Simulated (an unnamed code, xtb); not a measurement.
One start, two levels: C3H9SiTe (intended: SMILES C[Si](C)(C)[Te]), every atom displaced at random, sigma 0.20 A.

```xyz
14

C     -1.8922    -0.3512     0.4380
Si    -0.2029     0.6131     0.3011
C      0.5284     0.5316    -1.5148
C      1.0853    -1.0112     0.9108
Te     0.3440     2.8792     1.5747
H     -1.9413    -1.0718     0.1623
H     -2.3499    -0.4285     1.0367
H     -2.2160     0.3514    -0.4042
H      0.2252     1.4838    -1.9174
H      1.8079     0.7020    -1.6159
H      0.0069    -0.3429    -2.3005
H      0.8536    -1.9450     0.4409
H      2.4713    -0.3089     0.8066
H      1.2797    -1.1016     2.0814
```
Charge 0, spin multiplicity 2.

With GFN2-xTB (xtb) the first stationary point (minimum) lies 279.4 kcal/mol below the start; the intended bonds are there; point group Cs.

**Question.** What does PBE0/def2-TZVP with def2 ECPs, unrestricted as run in the unnamed code give from the same start?

**Answer.** The same connectivity: the first stationary point (minimum) lies 286.9 kcal/mol below the start; the intended bonds are there; point group Cs.
Bonds (Å): C1–Si2 1.873, C1–H6 1.095, C1–H7 1.092, C1–H8 1.092, Si2–C3 1.876, Si2–C4 1.873, Si2–Te5 2.516, C3–H9 1.092, C3–H10 1.092, C3–H11 1.095, C4–H12 1.095, C4–H13 1.092, C4–H14 1.092; angles (°): Si2–C1–H6 110.2, Si2–C1–H7 111.2, Si2–C1–H8 111.0, H6–C1–H7 107.9, H6–C1–H8 108.4, H7–C1–H8 107.9, C1–Si2–C3 110.7, C1–Si2–C4 110.0, C1–Si2–Te5 109.9, C3–Si2–C4 110.7, C3–Si2–Te5 105.6, C4–Si2–Te5 109.9, Si2–C3–H9 111.5, Si2–C3–H10 111.5 (the first ones only). Spin–orbit coupling is left out, which matters for heavy atoms.
GFN2-xTB: This xTB method has no spin polarisation; the multiplicity only sets the occupations.
PBE0: <S²> = 0.75. Bonds are judged by distance (1.2 times the sum of covalent radii, 1.32 for bridging hydrogen, 1.5 where pieces are held stiffly; atoms across a flat four-ring of two O, N, S or halogen bridges, and doubly bridged s-block atoms, are not joined).
